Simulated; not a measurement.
Starting geometry of a relaxation: H8Si4 (intended: SMILES [SiH2]1[SiH2][SiH2][SiH2]1), all coordinates scaled by 0.85.

```xyz
12

Si     0.3369     0.1133     1.2941
Si     1.2511     0.3317    -0.3548
Si    -0.3369    -0.1133    -1.2941
Si    -1.2511    -0.3317     0.3548
H      0.7797    -0.8519     1.9529
H      0.2281     1.1908     1.9177
H      2.1468    -0.5252    -0.5129
H      1.5952     1.5174    -0.5481
H     -0.2281    -1.1908    -1.9177
H     -0.7797     0.8519    -1.9529
H     -1.5951    -1.5174     0.5481
H     -2.1468     0.5252     0.5129
```
Charge 0, spin multiplicity 1.

Level of theory: PBE0-D3(BJ)/def2-TZVP, restricted as run.

After 6 energy evaluations the energy has fallen by 334.3 kcal/mol and the intended bonds are there. The end point (D4h): first-order saddle, 73i cm⁻¹. The lowest imaginary mode moves mainly H7, H12, H10, H5, H6. The symmetry of the start probably held the run here.
Followed downhill from there, the structure relaxes by a further 1.65 kcal/mol and now the bonds are those of the previous point (now against before: another conformation, Si–Si–Si–Si torsions 27° against 0°). The end point (D2d): minimum.

Final geometry:
```xyz
12

Si     0.3305     0.4113     1.5501
Si     1.5775     0.1234    -0.4215
Si    -0.4791     0.1390    -1.5596
Si    -1.4289    -0.6738     0.4310
H      0.8391    -0.1263     2.8403
H     -0.0055     1.8537     1.7144
H      2.1453    -1.2541    -0.4488
H      2.6385     1.1010    -0.7833
H     -0.6366    -0.6225    -2.8274
H     -0.9134     1.5484    -1.7731
H     -1.2267    -2.1482     0.5075
H     -2.8407    -0.3519     0.7704
```

Bonds are judged by distance (1.2 times the sum of covalent radii, 1.32 for bridging hydrogen, 1.5 where pieces are held stiffly; atoms across a flat four-ring of two O, N, S or halogen bridges, and doubly bridged s-block atoms, are not joined).
